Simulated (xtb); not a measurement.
xtb input (GFN1-xTB):

```bash
xtb mol.xyz --gfn 1 --sp --chrg -1 --uhf 0
```
mol.xyz:
```
3

Ge     0.20970819    -0.16279412     0.26906881
O      0.90778365     0.08363465    -1.24146200
F     -1.55254792     0.50448164     0.14683270
```

End of the output:

```
         :::::::::::::::::::::::::::::::::::::::::::::::::::::
         ::                     SUMMARY                     ::
         :::::::::::::::::::::::::::::::::::::::::::::::::::::
         :: total energy             -11.730659898133 Eh    ::
         :: gradient norm              0.033919784931 Eh/a0 ::
         :: HOMO-LUMO gap              2.466507338120 eV    ::
         ::.................................................::
         :: SCC energy               -11.742467816839 Eh    ::
         :: -> electrostatic           0.247266806271 Eh    ::
         :: repulsion energy           0.012247129937 Eh    ::
         :: dispersion energy         -0.000439211230 Eh    ::
         :: halogen bond corr.         0.000000000000 Eh    ::
         :: add. restraining           0.000000000000 Eh    ::
         :: total charge              -1.000000000000 e     ::
         :::::::::::::::::::::::::::::::::::::::::::::::::::::

           -------------------------------------------------
          |                Property Printout                |
           -------------------------------------------------

    * Orbital Energies and Occupations

         #    Occupation            Energy/Eh            Energy/eV
      -------------------------------------------------------------
         1        2.0000           -0.5108573             -13.9011
         2        2.0000           -0.4248249             -11.5601
         3        2.0000           -0.2808169              -7.6414
         4        2.0000           -0.2431427              -6.6162
         5        2.0000           -0.2401531              -6.5349
         6        2.0000           -0.2384691              -6.4891
         7        2.0000           -0.2114568              -5.7540
         8        2.0000           -0.2012484              -5.4762
         9        2.0000           -0.1313612              -3.5745 (HOMO)
        10                         -0.0407187              -1.1080 (LUMO)
        11                          0.0721763               1.9640
        12                          0.1620078               4.4085
        13                          0.1650472               4.4912
        14                          0.1902352               5.1766
        15                          0.2140300               5.8241
        16                          0.2338199               6.3626
        17                          0.4228445              11.5062
Note: The following floating-point exceptions are signalling: IEEE_DENORMAL
normal termination of xtb
      -------------------------------------------------------------
                  HL-Gap            0.0906425 Eh            2.4665 eV
             Fermi-level           -0.0860400 Eh           -2.3413 eV

  Mulliken/CM5 charges         n(s)   n(p)   n(d)
     1Ge    0.19878  0.24077   1.660  1.808  0.333
     2O    -0.69658 -0.73310   1.778  4.918  0.000
     3F    -0.50220 -0.50767   1.880  5.622  0.000

Wiberg/Mayer (AO) data.
largest (>0.10) Wiberg bond orders for each atom

 ---------------------------------------------------------------------------
     #   Z sym  total        # sym  WBO       # sym  WBO       # sym  WBO
 ---------------------------------------------------------------------------
     1  32 Ge   2.765 --     2 O    1.949     3 F    0.816
     2   8 O    2.013 --     1 Ge   1.949
     3   9 F    0.881 --     1 Ge   0.816
 ---------------------------------------------------------------------------

Topologies differ in total number of bonds
Writing topology from bond orders to xtbtopo.mol

 dipole moment from electron density (au)
     X       Y       Z
   0.0031  -0.4085   1.2435  total (Debye):    3.327

           -------------------------------------------------
          | TOTAL ENERGY              -11.730659898133 Eh   |
          | GRADIENT NORM               0.033919784931 Eh/α |
          | HOMO-LUMO GAP               2.466507338120 eV   |
           -------------------------------------------------

------------------------------------------------------------------------
------------------------------------------------------------------------
 total:
 SCF:
```
